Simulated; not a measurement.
## Telling isomers of H4InSeSi apart by their spectra

These gas-phase data were calculated for one isomer of H4InSeSi at PBE0-D3(BJ)/def2-SVP (harmonic, unscaled wavenumbers; equilibrium rotational constants with average atomic masses):

| Property | Result |
| --- | --- |
| rotational constants | 4.799, 0.991, 0.8293 GHz |
| all wavenumbers above 1500 cm⁻¹ | 2452, 2225, 2223, 2201 |

Candidates:

(1) `[SiH3][Se][InH]`, a doublet
(2) `[SiH3][In][SeH]`, a doublet

Task: Assign the data to one candidate and say why.

Result: Candidate (2). No mode falls between 1500 and 1900 cm⁻¹, where the In–H stretch of (1) would stand.

The same quantities for all candidates:

```tsv
	rotational constants (GHz)	wavenumbers above 1500 cm⁻¹	E above the lowest, PBE0-D3(BJ)/def2-SVP (kcal/mol)
(1)	4.721, 1.124, 0.9172	2244, 2229, 2223, 1589	0.0
(2)	4.799, 0.991, 0.8293	2452, 2225, 2223, 2201	2.9
```

Harmonic stretches to hydrogen usually lie a few per cent above observed fundamentals. Each candidate is one conformer. Open shells are spin-unrestricted. Atoms past krypton carry core potentials. Programs: an electronic-structure code.

Timing: 4 timed runs behind this (inputs of 7 atoms) took 85 s to 3.8 min of wall time each, on 2 threads of AMD EPYC 7R43 (Zen 3). Launch command: `dft run input.yaml --threads 2 --pin off --max-ram 4350MiB --events-out events.jsonl --progress --plain --runs-dir runs`. The hosts were shared with other jobs. The program was a development build.
